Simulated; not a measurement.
`OB1BC1` + HI → `IB1BC1` + H₂O at 700 K and 1 bar (ligand exchange at a B–O bond).

Computed with an electronic-structure code on PBE0-D4/def2-TZVP structures; ΔE is electronic, products minus reactants. CCSD(T)/CBS adds triple-zeta CCSD(T) − MP2 to the extrapolated MP2 energy (def2 sets, frozen cores). This one scheme is used for every species. def2 core potentials past Kr. For I outer-core shells are correlated without core-valence functions, which leaves a few kJ/mol of doubt a bond. One conformer a species, not always the lowest. Close contacts that the SMILES don't draw, and that count in the energies: H···B 1.43 Å in `IB1BC1`.

| species | CCSD(T)/CBS energy (Eh) | H − E (kJ/mol) | S (J/(mol·K)) |
| --- | --- | --- | --- |
| `OB1BC1` | -165.19383 | 202.7 | 372.2 |
| HI | -298.03592 | 34.6 | 231.7 |
| `IB1BC1` | -386.83473 | 162.6 | 394.2 |
| H₂O | -76.37941 | 80.5 | 218.4 |

H − E and S are ideal-gas, rigid-rotor, harmonic terms from PBE0-D4/def2-TZVP, for one conformer and one mirror image of each species. 1 Eh = 2625.50 kJ/mol, R = 8.31446 J/(mol·K).

**Question.** By hand: ΔE, ΔH, ΔS and ΔG.

**Answer.** ΔE = (-386.83473) + (-76.37941) − (-165.19383) − (-298.03592) = 0.01561 Eh = 41.0 kJ/mol. Δ(H − E) = 162.6 + 80.5 − 202.7 − 34.6 = 5.8, so ΔH = 46.8 kJ/mol. ΔS = 394.2 + 218.4 − 372.2 − 231.7 = 8.7 J/(mol·K). ΔG = 46.8 − 700 × (8.7)/1000 = 40.7 kJ/mol.

**Question.** By hand: the equilibrium constant, and the temperature at which ΔG would vanish if ΔH and ΔS stayed fixed.

**Answer.** log₁₀ K = −ΔG/(RT ln 10) = -3.0. ΔG = 0 at ΔH/ΔS = 5379 K, far beyond where these terms or the molecules hold.

The number of gas molecules stays the same, so ΔS is small and ΔH decides. A doubt of 5 kJ/mol in ΔE shifts log₁₀ K by 0.4 here. Other conformers and mirror images would add mixing entropy, several J/(mol·K) or more a flexible species. These are equilibria of isolated gas molecules and say nothing of rates. Largest T1 diagnostic: 0.013 (customary marks: 0.02 for closed shells, 0.045 for open ones).

Wall times of runs on species here (2 to 8 atoms): PBE0-D4/def2-TZVP relaxation (4 runs), 0.8 to 20 s each; PBE0-D4/def2-TZVP vibrational analysis (4 runs), 0.8 to 86 s each. They ran on 2 threads of Arm Neoverse V2 (where recorded). Some hosts were shared, so the times are rough. The program was a development build.
